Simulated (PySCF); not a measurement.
Work out the structure from these simulated measurements.

Elements present: Al, C and H. Monoisotopic mass: 98.0676 u.

* Dipole: 0.08 D [CAM-B3LYP/def2-SVPD]
* XPS: C1s 289.3, C1s 289.3, C1s 290.2, C1s 290.2, C1s 290.3, Al1s 1566.3 eV [ΔSCF SCAN, pcX-2 on the ionised atom, pcseg-1 elsewhere, spin-free X2C]
* 13C NMR: chemical shifts (computed TMS as zero) by class: 38.8 (1 C), 38.5 (1 C), 27.6 (1 C), 22.1 (1 C), 14.6 (1 C) ppm [GIAO PBE0/pcSseg-1]
* NMR, other nuclei: isotropic shieldings of nuclei other than C and H, by class: 238 (1 Al) ppm [GIAO PBE0/pcSseg-1]
* UV, strongest line: among the 10 lowest singlet transitions: S4 at 7.01 eV (177 nm, f = 0.105) [TDDFT CAM-B3LYP/def2-SVPD]
* Rotational structure: rotational constants A, B, C: 4.931, 2.211, 1.634 GHz [PBE0-D3(BJ)/def2-SVP]

Gas-phase values; electronic properties from PySCF, density fitting. Levels stand in brackets. Geometry: PBE0-D3(BJ)/def2-SVP, one conformer, isolated molecule. NMR values are class means; diastereotopic atoms form classes of their own.

Problem. Which formula fits the mass and the elements?

Solution. C5H11Al (calculated 98.0676). No other formula that holds each of these elements comes within 0.0003 u with a fitting electron parity and a possible valence count.

Problem. Give a SMILES that accounts for the data.

Solution. Numbering: `[CH3:1][C@H:2]1[CH2:3][CH2:4][AlH:5][CH2:6]1`. 5 carbons fall into 5 classes; from least to most shielded: ring CH2 carbon [C3] (38.8 ppm), sp3 CH carbon [C2] (38.5 ppm), methyl carbon [C1] (27.6 ppm), ring CH2 carbon [C6] (22.1 ppm), ring CH2 carbon [C4] (14.6 ppm). The other shieldings belong to: 238 ppm, aluminium bonded to 2 C and H [Al5]. The core levels belong to: C1s 289.3 eV, ring CH2 carbon [C6]; C1s 289.3 eV, ring CH2 carbon [C4]; C1s 290.2 eV, ring CH2 carbon [C3]; C1s 290.2 eV, methyl carbon [C1]; C1s 290.3 eV, sp3 CH carbon [C2]; Al1s 1566.3 eV, aluminium bonded to 2 C and H [Al5]. The optimised geometry has point group C1 and is an asymmetric top. Structure: `C[C@H]1C[CH2][AlH][CH2]1`. Computed isomers that give other values at the same levels: `C[C]1([AlH2])CCC1` (13C chemical shifts (computed TMS as zero) by class: 36.5 (2 C), 29.3 (1 C), 22.7 (1 C), 22.7 (1 C) ppm); `C[C@@H]1CC[CH2][AlH]1` (13C chemical shifts (computed TMS as zero) by class: 40.7 (1 C), 29.3 (1 C), 25.5 (1 C), 17.2 (1 C), 14.1 (1 C) ppm); `[CH3][Al]1[CH2]CC[CH2]1` (13C chemical shifts (computed TMS as zero) by class: 30.2 (2 C), 10.9 (2 C), -9.1 (1 C) ppm). The assignments are read from this structure; whether some other isomer fits the data as well wasn't checked. The mirror image fits equally.

Cost: 7 timed runs behind this (inputs of 17 atoms) took 29 s to 8 min of wall time each (median 99 s), on one thread of Intel Xeon at 2.5 GHz (where recorded). Of these: PBE0/pcSseg-1 NMR shielding (4 runs), 29 to 99 s each; PBE0-D3(BJ)/def2-SVP geometry optimisation, 2.7 min; TDDFT CAM-B3LYP/def2-SVPD, 8 min. Each time covers all that its run computed. Some hosts were shared, so the times are rough.
